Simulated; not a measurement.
Species: Sr4+. Configuration: [Ar] 3d10 4s2 4p4 (the NIST ground configuration).

Calculated with a radial shooting solver on a logarithmic mesh with Libxc functionals: Dirac Kohn-Sham, BLYP, spin-unpolarised, spherical densities, finite nucleus; open shells fill j = l - 1/2 first; Fermi nuclear charge, rms radius 4.224 fm.

Energy parts (hartree):
| part | energy |
|---|---|
| total | -3175.97695 |
| kinetic | 3271.85493 |
| electron-nucleus | -7605.40987 |
| Hartree | 1261.75402 |
| exchange-correlation | -104.17603 |

Orbitals (lengths in bohr, moments of r in powers of bohr; r(90%) holds 90 % of the orbital's charge):
| orbital | occ. | eigenvalue (hartree) | r(90%) |
|---|---|---|---|
| 1s1/2 | 2 | -587.3604 | 0.0701 |
| 2s1/2 | 2 | -81.04471 | 0.267 |
| 2p1/2 | 2 | -73.93018 | 0.241 |
| 2p3/2 | 4 | -71.41386 | 0.247 |
| 3s1/2 | 2 | -13.99358 | 0.730 |
| 3p1/2 | 2 | -11.40930 | 0.746 |
| 3p3/2 | 4 | -11.02262 | 0.762 |
| 3d3/2 | 4 | -6.48255 | 0.801 |
| 3d5/2 | 6 | -6.41489 | 0.807 |
| 4s1/2 | 2 | -3.08246 | 1.88 |
| 4p1/2 | 2 | -2.40072 | 2.10 |
| 4p3/2 | 2 | -2.34902 | 2.14 |
| 4d3/2 | 0 | -1.36194 | 2.87 |
| 4d5/2 | 0 | -1.35622 | 2.88 |
| 5s1/2 | 0 | -1.16189 | 4.06 |

The highest occupied level is 4p3/2 at -63.920 eV. For comparison, the ionisation energy in NIST's Atomic Spectra Database is 71 eV (semi-empirical). In exact Kohn-Sham theory the highest level is minus the ionisation energy, but local and semilocal functionals leave it too shallow, through self-interaction and a potential that decays too fast; potentials with the right tail come closer.

Beside tabulated values, note that spin-unpolarised runs miss the spin-polarisation part of the exchange energy of open shells.

The run behind this needed 0.08 s on one thread (processor not recorded).
